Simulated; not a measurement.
Values are calculated unless marked as measured or tabulated.
Ga2+, 29 electrons, occupied as [Ar] 3d10 4s1 (the NIST ground configuration). Code: a radial shooting solver on a logarithmic mesh with Libxc functionals. Model: Dirac Kohn-Sham, PBE, spin-unpolarised, spherical densities, finite nucleus; Fermi nuclear charge, rms radius 3.9973 fm.

Radial electron density D(r) = 4 pi r^2 rho(r):

r (bohr),D(r) (e/bohr)
0.007192,9.327
0.009441,13.79
0.01239,19.52
0.01627,26.14
0.02135,32.56
0.02802,37.07
0.03678,37.94
0.04828,35.03
0.06337,31.21
0.08318,31.38
0.1092,37.41
0.1422,43.43
0.1866,40.86
0.2449,29.45
0.3215,21.34
0.422,23.55
0.5539,26.67
0.7271,21.44
0.9543,11.92
1.253,5.110
1.644,2.071
2.141,0.8907
2.81,0.3119
3.689,0.06761
4.842,0.006812
6.355,0.0002412

D(r) has 3 maxima, at r = 0.0340, 0.154, 0.545 bohr, and minima at 0.0726, 0.343 bohr, inside which lie 2.11, 10.96 electrons.

Timing: the calculation behind this needed 0.1 s on one thread (processor not recorded).
